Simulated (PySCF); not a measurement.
Species: (OMe)3Zr-S-SiH3, C3H12O3SSiZr (singlet state).
Structure used (PBE0-D3(BJ)/def2-SVP), in Å, numbered top down from 1:
```xyz
21
C3H12O3SSiZr angstrom
Zr     0.187    0.235    0.363
O     -0.767    0.540   -1.269
C     -1.432    0.750   -2.464
O      1.469   -1.174    0.153
C      2.410   -2.185    0.088
O      1.012    1.822    1.047
C      1.655    2.974    1.465
S     -1.510   -0.454    2.044
Si    -2.741   -1.624    0.755
H     -2.501    0.953   -2.283
H     -1.009    1.613   -3.007
H     -1.359   -0.136   -3.119
H      2.555   -2.526   -0.952
H      2.090   -3.055    0.688
H      3.387   -1.846    0.476
H      2.727    2.947    1.204
H      1.574    3.089    2.560
H      1.210    3.870    0.997
H     -3.439   -2.669    1.561
H     -1.932   -2.317   -0.300
H     -3.772   -0.790    0.065
```

The calculation used PySCF, PBE0-D3(BJ)/def2-SVP geometry optimisation, gas phase, def2 core potentials past Kr.

(1) Which atoms are bound to Zr1, and at what distances?

(2) List the angles at Zr1.

(3) What is the shape at Zr1?

(4) What are the other bond lengths?

(5) Give some angles away from the centre.

(6) What are the rotational constants (commonest isotopes, rigid rotor)?

Results:

(1) 4 atoms: O2 1.915 Å, O6 1.915 Å, O4 1.916 Å, S8 2.487 Å. The nearest atom not counted as bound is C5, at 3.30 Å (others tie with it).

(2) 
```tsv
angle	degrees	distance of the outer atoms (Å)
O2–Zr1–O6	112.8	3.19
O4–Zr1–O6	111.1	3.16
O2–Zr1–O4	110.9	3.16
O4–Zr1–S8	109.1	3.60
O6–Zr1–S8	106.3	3.54
O2–Zr1–S8	106.3	3.54
```

(3) Tetrahedral: angles from 106.3° to 112.8°; τ4 = (360° − α − β)/141° = 0.97 with α and β the two widest (0 for a square, 1 for a tetrahedron).

(4) O2–C3, O4–C5, O6–C7 1.383 Å; S8–Si9 2.133 Å. (A selection.)

(5) Zr1–O2–C3 178.7°, Zr1–O4–C5 176.3°, Zr1–S8–Si9 97.9°.

(6) A = 824.7, B = 548.7, C = 536.1 MHz: a near-prolate asymmetric top.

Point group: C1 (no symmetry element, even within 0.4 Å). Charge 0, singlet. Not checked by PBE0-D3(BJ)/def2-SVP frequencies.

Cost: the PBE0-D3(BJ)/def2-SVP geometry optimisation behind this (21 atoms in its input) took 14 min of wall time on one thread of Intel Xeon 6975P-C, with a peak memory of 1.3 GiB. The host was shared with other jobs, which can slow a run.
